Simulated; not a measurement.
## Nudged elastic band run: CH₆BClO

Input file:

```yaml
crystal:
  periodic: [false, false, false]
  atoms:
    - { symbol: B, position_ang: [-0.030772, -0.266082, -0.398057] }
    - { symbol: H, position_ang: [0.234652, 0.256032, 0.66471] }
    - { symbol: O, position_ang: [0.969366, -0.879513, -1.081326] }
    - { symbol: H, position_ang: [1.822095, -0.827861, -0.625222] }
    - { symbol: C, position_ang: [-1.485523, -0.242126, -0.975625] }
    - { symbol: H, position_ang: [-2.185059, -0.711681, -0.27041] }
    - { symbol: H, position_ang: [-1.836037, 0.792508, -1.094253] }
    - { symbol: H, position_ang: [-1.57112, -0.751374, -1.940862] }
    - { symbol: Cl, position_ang: [0.28118, 2.814172, 2.532365] }
    - { symbol: H, position_ang: [0.176317, 1.787324, 1.747782] }
basis:
  gaussian: { orbitals: "6-31G*" }
hamiltonian:
  xc: b3lyp
neb:
  order_check: false
  images: 7
  f_tol: 0.03
  max_iterations: 48
  final_atoms:
    - { symbol: B, position_ang: [0.11553645, 0.40570855, -0.83496901] }
    - { symbol: H, position_ang: [-0.04966158, 0.75989334, 3.42526468] }
    - { symbol: O, position_ang: [1.24099952, -0.34592158, -0.81713167] }
    - { symbol: H, position_ang: [1.05084553, -1.28222424, -0.98029053] }
    - { symbol: C, position_ang: [-1.34116026, -0.13295143, -1.08678497] }
    - { symbol: H, position_ang: [-1.38715449, -1.21506978, -1.26298771] }
    - { symbol: H, position_ang: [-1.9860284, 0.09822934, -0.22969782] }
    - { symbol: H, position_ang: [-1.79198257, 0.37091356, -1.95090738] }
    - { symbol: Cl, position_ang: [0.36798959, 2.15316419, -0.53590292] }
    - { symbol: H, position_ang: [0.15571521, 1.15965704, 2.83250931] }
  initial_path:
    images:
      - { positions_ang: [[-0.030772, -0.266082, -0.398057], [0.234652, 0.256032, 0.66471], [0.969366, -0.879513, -1.081326], [1.822095, -0.827861, -0.625222], [-1.485523, -0.242126, -0.975625], [-2.185059, -0.711681, -0.27041], [-1.836037, 0.792508, -1.094253], [-1.57112, -0.751374, -1.940862], [0.28118, 2.814172, 2.532365], [0.176317, 1.787324, 1.747782]] }
      - { positions_ang: [[-0.0237329, -0.19838653, -0.29544816], [0.18065857, 0.22670077, 0.88512975], [1.02910055, -0.68107499, -0.98706469], [1.73762783, -0.8844971, -0.66366585], [-1.46383902, -0.18956423, -0.92376105], [-2.1329851, -0.76508153, -0.31580896], [-1.87166803, 0.81568441, -0.95410068], [-1.48110998, -0.5837731, -1.92090731], [0.24840827, 2.63583121, 2.02700055], [0.15263882, 1.59556008, 1.70772842]] }
      - { positions_ang: [[-0.0166938, -0.13069106, -0.19283932], [0.12666513, 0.19736955, 1.1055495], [1.08883509, -0.48263698, -0.89280339], [1.65316065, -0.9411332, -0.7021097], [-1.44215504, -0.13700246, -0.87189711], [-2.08091119, -0.81848205, -0.36120793], [-1.90729905, 0.83886082, -0.81394836], [-1.39109995, -0.41617219, -1.90095263], [0.21563654, 2.45749042, 1.52163609], [0.12896064, 1.40379616, 1.66767483]] }
      - { positions_ang: [[-0.0096547, -0.0629956, -0.09023047], [0.0726717, 0.16803832, 1.32596926], [1.14856964, -0.28419896, -0.79854208], [1.56869348, -0.9977693, -0.74055355], [-1.42047107, -0.08444068, -0.82003316], [-2.02883729, -0.87188258, -0.40660689], [-1.94293008, 0.86203724, -0.67379604], [-1.30108993, -0.24857129, -1.88099794], [0.18286481, 2.27914962, 1.01627164], [0.10528245, 1.21203224, 1.62762125]] }
      - { positions_ang: [[-0.0026156, 0.00469987, 0.01237837], [0.01867826, 0.13870709, 1.54638901], [1.20830418, -0.08576095, -0.70428078], [1.4842263, -1.0544054, -0.7789974], [-1.39878709, -0.03187891, -0.76816922], [-1.97676339, -0.92528311, -0.45200585], [-1.97856111, 0.88521365, -0.53364372], [-1.21107991, -0.08097039, -1.86104325], [0.15009308, 2.10080883, 0.51090719], [0.08160427, 1.02026832, 1.58756766]] }
      - { positions_ang: [[0.02692241, 0.10495204, -0.19945848], [0.0015933, 0.29400365, 2.01610793], [1.21647801, -0.15080111, -0.7324935], [1.37588111, -1.11136011, -0.82932068], [-1.38438038, -0.05714704, -0.84782315], [-1.82936116, -0.99772978, -0.65475132], [-1.98042793, 0.68846757, -0.45765724], [-1.35630557, 0.0320006, -1.88350928], [0.20456721, 2.11389767, 0.24920466], [0.10013201, 1.0551155, 1.89880307]] }
      - { positions_ang: [[0.05646043, 0.20520421, -0.41129532], [-0.01549166, 0.44930022, 2.48582685], [1.22465185, -0.21584126, -0.76070622], [1.26753591, -1.16831482, -0.87964397], [-1.36997368, -0.08241517, -0.92747709], [-1.68195894, -1.07017645, -0.85749678], [-1.98229476, 0.49172149, -0.38167077], [-1.50153124, 0.14497158, -1.90597532], [0.25904133, 2.12698651, -0.01249787], [0.11865974, 1.08996268, 2.21003849]] }
      - { positions_ang: [[0.08599844, 0.30545638, -0.62313216], [-0.03257662, 0.60459678, 2.95554576], [1.23282568, -0.28088142, -0.78891895], [1.15919072, -1.22526953, -0.92996725], [-1.35556697, -0.1076833, -1.00713103], [-1.53455671, -1.14262311, -1.06024224], [-1.98416158, 0.29497542, -0.30568429], [-1.6467569, 0.25794257, -1.92844135], [0.31351546, 2.14007535, -0.27420039], [0.13718748, 1.12480986, 2.5212739]] }
      - { positions_ang: [[0.11553645, 0.40570855, -0.83496901], [-0.04966158, 0.75989334, 3.42526468], [1.24099952, -0.34592158, -0.81713167], [1.05084553, -1.28222424, -0.98029053], [-1.34116026, -0.13295143, -1.08678497], [-1.38715449, -1.21506978, -1.26298771], [-1.9860284, 0.09822934, -0.22969782], [-1.79198257, 0.37091356, -1.95090738], [0.36798959, 2.15316419, -0.53590292], [0.15571521, 1.15965704, 2.83250931]] }
```

Run as:

```bash
$ dft run input.yaml --threads 1 --pin off --max-ram 2048MiB --backend cpu --events-out ev --progress --plain --runs-dir out
```

Output, in part (warnings, iteration lines, the closing report on the highest movable image, with atoms numbered from 0):

```
NEB end point (image 0): max|allowed force component| = 2.620e-2 eV/Å (the criterion of neb.relax_end_points is 1.000e-2)
NEB end point (image 8): max|allowed force component| = 2.075e-2 eV/Å (the criterion of neb.relax_end_points is 1.000e-2)
NEB iter   1: max|band force component| = 1.912e1 eV/Å  barrier→ = 4.3108 eV  barrier← = 5.0778 eV  Δτ_max = 0.2000 Å  (227 SCF iters)
NEB iter   2: max|band force component| = 5.090e0 eV/Å  barrier→ = 1.6146 eV  barrier← = 2.3816 eV  Δτ_max = 0.2000 Å  (206 SCF iters)
NEB iter   3: max|band force component| = 2.762e0 eV/Å  barrier→ = 1.3806 eV  barrier← = 2.1476 eV  Δτ_max = 0.2000 Å  (195 SCF iters)
NEB iter   4: max|band force component| = 4.442e0 eV/Å  barrier→ = 1.3312 eV  barrier← = 2.0981 eV  Δτ_max = 0.0992 Å  (195 SCF iters)
NEB iter   5: max|band force component| = 6.503e-1 eV/Å  barrier→ = 1.2598 eV  barrier← = 2.0268 eV  Δτ_max = 0.1947 Å  (193 SCF iters)
NEB iter   6: max|band force component| = 6.478e-1 eV/Å  barrier→ = 1.3554 eV  barrier← = 2.1224 eV  Δτ_max = 0.1993 Å  (194 SCF iters)
NEB iter   7: max|band force component| = 1.062e0 eV/Å  barrier→ = 1.3762 eV  barrier← = 2.1432 eV  Δτ_max = 0.1001 Å  (195 SCF iters)
NEB iter   8: max|band force component| = 4.850e-1 eV/Å  barrier→ = 1.2943 eV  barrier← = 2.0613 eV  CI = image 4  Δτ_max = 0.1944 Å  (194 SCF iters)
NEB iter   9: max|band force component| = 5.177e-1 eV/Å  barrier→ = 1.3052 eV  barrier← = 2.0722 eV  CI = image 4  Δτ_max = 0.1952 Å  (193 SCF iters)
NEB iter  10: max|band force component| = 6.966e-1 eV/Å  barrier→ = 1.2247 eV  barrier← = 1.9917 eV  CI = image 4  Δτ_max = 0.1001 Å  (192 SCF iters)
NEB iter  11: max|band force component| = 6.315e-1 eV/Å  barrier→ = 1.1800 eV  barrier← = 1.9470 eV  CI = image 4  Δτ_max = 0.1002 Å  (188 SCF iters)
NEB iter  12: max|band force component| = 5.622e-1 eV/Å  barrier→ = 1.1525 eV  barrier← = 1.9195 eV  CI = image 4  Δτ_max = 0.0997 Å  (181 SCF iters)
NEB iter  13: max|band force component| = 4.077e-1 eV/Å  barrier→ = 1.1566 eV  barrier← = 1.9236 eV  CI = image 4  Δτ_max = 0.1974 Å  (185 SCF iters)
NEB iter  14: max|band force component| = 4.551e-1 eV/Å  barrier→ = 1.1564 eV  barrier← = 1.9234 eV  CI = image 4  Δτ_max = 0.1005 Å  (197 SCF iters)
NEB iter  15: max|band force component| = 6.020e-1 eV/Å  barrier→ = 1.1512 eV  barrier← = 1.9182 eV  CI = image 4  Δτ_max = 0.0926 Å  (179 SCF iters)
NEB iter  16: max|band force component| = 7.072e-1 eV/Å  barrier→ = 1.1474 eV  barrier← = 1.9143 eV  CI = image 4  Δτ_max = 0.0996 Å  (182 SCF iters)
NEB iter  17: max|band force component| = 7.156e-1 eV/Å  barrier→ = 1.1444 eV  barrier← = 1.9114 eV  CI = image 4  Δτ_max = 0.0995 Å  (181 SCF iters)
NEB iter  18: max|band force component| = 6.390e-1 eV/Å  barrier→ = 1.1438 eV  barrier← = 1.9107 eV  CI = image 4  Δτ_max = 0.0992 Å  (171 SCF iters)
NEB iter  19: max|band force component| = 5.785e-1 eV/Å  barrier→ = 1.1435 eV  barrier← = 1.9105 eV  CI = image 4  Δτ_max = 0.0989 Å  (176 SCF iters)
NEB iter  20: max|band force component| = 4.507e-1 eV/Å  barrier→ = 1.1434 eV  barrier← = 1.9104 eV  CI = image 4  Δτ_max = 0.2000 Å  (173 SCF iters)
NEB iter  21: max|band force component| = 2.133e-1 eV/Å  barrier→ = 1.1433 eV  barrier← = 1.9103 eV  CI = image 4  Δτ_max = 0.1266 Å  (177 SCF iters)
NEB iter  22: max|band force component| = 1.039e-1 eV/Å  barrier→ = 1.1433 eV  barrier← = 1.9103 eV  CI = image 4  Δτ_max = 0.0706 Å  (155 SCF iters)
NEB iter  23: max|band force component| = 1.109e-1 eV/Å  barrier→ = 1.1433 eV  barrier← = 1.9103 eV  CI = image 4  Δτ_max = 0.0352 Å  (169 SCF iters)
NEB iter  24: max|band force component| = 6.542e-2 eV/Å  barrier→ = 1.1433 eV  barrier← = 1.9103 eV  CI = image 4  Δτ_max = 0.0352 Å  (167 SCF iters)
NEB iter  25: max|band force component| = 4.097e-2 eV/Å  barrier→ = 1.1433 eV  barrier← = 1.9103 eV  CI = image 4  Δτ_max = 0.0353 Å  (166 SCF iters)
NEB iter  26: max|band force component| = 4.594e-2 eV/Å  barrier→ = 1.1433 eV  barrier← = 1.9103 eV  CI = image 4  Δτ_max = 0.0176 Å  (160 SCF iters)
NEB iter  27: max|band force component| = 4.283e-2 eV/Å  barrier→ = 1.1433 eV  barrier← = 1.9103 eV  CI = image 4  Δτ_max = 0.0176 Å  (158 SCF iters)
NEB iter  28: max|band force component| = 2.011e-2 eV/Å  barrier→ = 1.1433 eV  barrier← = 1.9103 eV  CI = image 4  Δτ_max = 0.0000 Å  (327 SCF iters)
Total energy: -16381.13757494 eV, -601.9957023451 hartree
Atom 0 at    -0.057943     0.020969    -0.085570 Å, force    -0.000156    -0.000096    -0.000086 eV/Å
Atom 1 at    -0.136710    -0.097667     1.260092 Å, force     0.000028     0.000085     0.000041 eV/Å
Atom 2 at     1.022095    -0.605441    -0.610445 Å, force    -0.000035    -0.000026     0.000025 eV/Å
Atom 3 at     1.856620    -0.468564    -0.140625 Å, force     0.000037    -0.000002     0.000055 eV/Å
Atom 4 at    -1.480242     0.032520    -0.729192 Å, force     0.000324     0.000667    -0.000062 eV/Å
Atom 5 at    -1.875315    -0.990934    -0.778942 Å, force    -0.000176    -0.000523    -0.000052 eV/Å
Atom 6 at    -2.195697     0.648648    -0.178065 Å, force     0.000043    -0.000087    -0.000003 eV/Å
Atom 7 at    -1.420640     0.413348    -1.754736 Å, force    -0.000065    -0.000019     0.000183 eV/Å
Atom 8 at     0.533868     2.211642     0.399120 Å, force     0.000051     0.000200    -0.000035 eV/Å
Atom 9 at     0.129064     0.806878     1.177465 Å, force    -0.000050    -0.000199    -0.000066 eV/Å
Dipole moment:    -0.007377    -0.515426     0.233025 e Å
```

The forces met the threshold. Beside the main top the profile has a ripple of under 15 meV (maxima at images 4, 6), which may be a very shallow well or noise. Neighbouring images differ by up to 1.9 eV, so the band resolves the path poorly. A vibrational analysis at the climbing image gives one clearly imaginary mode, 872i cm⁻¹: a first-order saddle point. The orbitals stay closed-shell, which can raise the energy where a bond breaks towards radicals; this wasn't checked here.

Final band (atoms are numbered from 1 in the order of the input):

```json
{"image": "0", "path coordinate (Å)": "0.00", "energy (eV)": "0.00", "B1–H2 (Å)": "1.21", "Cl9–H10 (Å)": "1.30", "B1–Cl9 (Å)": "4.26"}
{"image": "1", "path coordinate (Å)": "0.96", "energy (eV)": "0.01", "B1–H2 (Å)": "1.21", "Cl9–H10 (Å)": "1.30", "B1–Cl9 (Å)": "4.01"}
{"image": "2", "path coordinate (Å)": "1.92", "energy (eV)": "0.03", "B1–H2 (Å)": "1.21", "Cl9–H10 (Å)": "1.29", "B1–Cl9 (Å)": "3.67"}
{"image": "3", "path coordinate (Å)": "2.88", "energy (eV)": "0.16", "B1–H2 (Å)": "1.22", "Cl9–H10 (Å)": "1.30", "B1–Cl9 (Å)": "3.08"}
{"image": "4", "path coordinate (Å)": "3.84", "energy (eV)": "1.14", "B1–H2 (Å)": "1.35", "Cl9–H10 (Å)": "1.66", "B1–Cl9 (Å)": "2.32"}
{"image": "5", "path coordinate (Å)": "5.22", "energy (eV)": "-0.71", "B1–H2 (Å)": "2.50", "Cl9–H10 (Å)": "2.66", "B1–Cl9 (Å)": "1.82"}
{"image": "6", "path coordinate (Å)": "6.60", "energy (eV)": "-0.70", "B1–H2 (Å)": "2.79", "Cl9–H10 (Å)": "3.12", "B1–Cl9 (Å)": "1.79"}
{"image": "7", "path coordinate (Å)": "7.98", "energy (eV)": "-0.77", "B1–H2 (Å)": "3.83", "Cl9–H10 (Å)": "3.95", "B1–Cl9 (Å)": "1.79"}
{"image": "8", "path coordinate (Å)": "9.36", "energy (eV)": "-0.77", "B1–H2 (Å)": "4.28", "Cl9–H10 (Å)": "3.52", "B1–Cl9 (Å)": "1.79"}
```

Run time: 10 min on 1 thread of Arm Neoverse V2, on a shared host, peak memory 0.17 GiB.
